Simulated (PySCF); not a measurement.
PySCF 2.14 output of an unrestricted PW91 calculation on a single atom or ion in cc-pVDZ-X2C (9s8p6d4f1g, 100 functions), with the spin-free X2C one-electron Hamiltonian (Gaussian nucleus):

```
SCF conv_tol = 1e-09
number electrons alpha = 47  beta = 43
    J. P. Perdew. In P. Ziesche and H. Eschrig, editors, Proceedings of the 75. WE-Heraeus-Seminar and 21st Annual International Symposium on Electronic Structure of Solids, 11. Berlin, 1991. Akademie Verlag.
    J. P. Perdew, J. A. Chevary, S. H. Vosko, K. A. Jackson, M. R. Pederson, D. J. Singh, and C. Fiolhais.,  Phys. Rev. B 46, 6671 (1992)
    J. P. Perdew, J. A. Chevary, S. H. Vosko, K. A. Jackson, M. R. Pederson, D. J. Singh, and C. Fiolhais.,  Phys. Rev. B 48, 4978 (1993)
    J. P. Perdew. In P. Ziesche and H. Eschrig, editors, Proceedings of the 75. WE-Heraeus-Seminar and 21st Annual International Symposium on Electronic Structure of Solids, 11. Berlin, 1991. Akademie Verlag.
    J. P. Perdew, J. A. Chevary, S. H. Vosko, K. A. Jackson, M. R. Pederson, D. J. Singh, and C. Fiolhais.,  Phys. Rev. B 46, 6671 (1992)
    J. P. Perdew, J. A. Chevary, S. H. Vosko, K. A. Jackson, M. R. Pederson, D. J. Singh, and C. Fiolhais.,  Phys. Rev. B 48, 4978 (1993)
cycle= 1 E= -27985.3547025604  delta_E= -0.0136  |g|= 0.0383  |ddm|= 0.903
cycle= 2 E= -27985.3546458518  delta_E= 5.67e-05  |g|= 0.00969  |ddm|= 0.39
cycle= 3 E= -27985.3546678343  delta_E= -2.2e-05  |g|= 0.00456  |ddm|= 0.0302
cycle= 4 E= -27985.354698832  delta_E= -3.1e-05  |g|= 0.00587  |ddm|= 0.127
cycle= 5 E= -27985.3547266232  delta_E= -2.78e-05  |g|= 0.00791  |ddm|= 0.057
cycle= 6 E= -27985.354668012  delta_E= 5.86e-05  |g|= 0.00088  |ddm|= 0.193
cycle= 7 E= -27985.3546684256  delta_E= -4.14e-07  |g|= 0.00137  |ddm|= 0.0471
cycle= 8 E= -27985.354669655  delta_E= -1.23e-06  |g|= 0.0021  |ddm|= 0.0748
cycle= 9 E= -27985.3546681081  delta_E= 1.55e-06  |g|= 0.00102  |ddm|= 0.0679
cycle= 10 E= -27985.3546676196  delta_E= 4.88e-07  |g|= 0.00027  |ddm|= 0.0166
cycle= 11 E= -27985.3546675874  delta_E= 3.23e-08  |g|= 9.28e-05  |ddm|= 0.00392
cycle= 12 E= -27985.3546675835  delta_E= 3.85e-09  |g|= 2.5e-05  |ddm|= 0.00148
cycle= 13 E= -27985.3546675832  delta_E= 2.76e-10  |g|= 8.6e-06  |ddm|= 0.000359
converged SCF energy = -27985.3546675832  <S^2> = 6.0018427  2S+1 = 5.000737
```

The run itself started from symmetry-adapted Hartree-Fock orbitals and held the occupation by maximum overlap, on a logarithmic radial grid, so the iterations belong to that start.

Q: Which element, charge and spin multiplicity is this?

A: U(2+) (uranium, charge +2), multiplicity 5; the state was [Rn] 5f3 6d1, one real determinant (an excited configuration).

⟨L²⟩ = 39.86 against 72 for a pure L term, so this real determinant mixes terms. Spin-orbit coupling, absent here, splits the open shell strongly.
